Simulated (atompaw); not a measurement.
## Building the PAW (atompaw) potential for silicon (Si) (LDA (PW92), scalar-relativistic).

```json
{"Element": "Si", "Generator": "atompaw 4.2.0.5", "Type": "PAW", "Functional": "LDA (PW92)", "Relativity": "scalar-relativistic", "Frozen core": "[He]", "Valence charge": "12", "Reference configuration": "2s2 2p6 3s2 3p0 (charge +2)", "Partial waves": "2s (bound); 3s (bound); 2p (bound); 3p (bound, empty); 3d channel at 0.3 Ry; 3d channel at 2.4 Ry", "Local potential": "ultrasoft scheme with l = 3 at -0.5 Ry, radius 1.00 bohr", "Core correction": "smooth core density matched at 1.05 bohr", "Augmentation charge": "besselshape compensation charge, radius 0.95 bohr; PAW radius 1.15 bohr; waves and projectors: bloechl"}
```

All-electron outer shells of the reference configuration (LDA (PW92), scalar-relativistic, ld1.x):

```
shell  level (eV)  outermost node (bohr)  outermost maximum (bohr)
   2s     -160.08                   0.15                      0.45
   2p     -116.99                      –                      0.39
   3s      -28.66                   0.72                      1.69
   3p      -20.65                   0.71                      1.89
```

Does the generator finish with these settings?

No. atompaw 4.2.0.5 stopped with "atompaw: terminating projector 1000": the iteration for the Blöchl projector did not settle.

The atompaw run behind this lasted 0.59 s of wall time on one thread (processor not recorded).
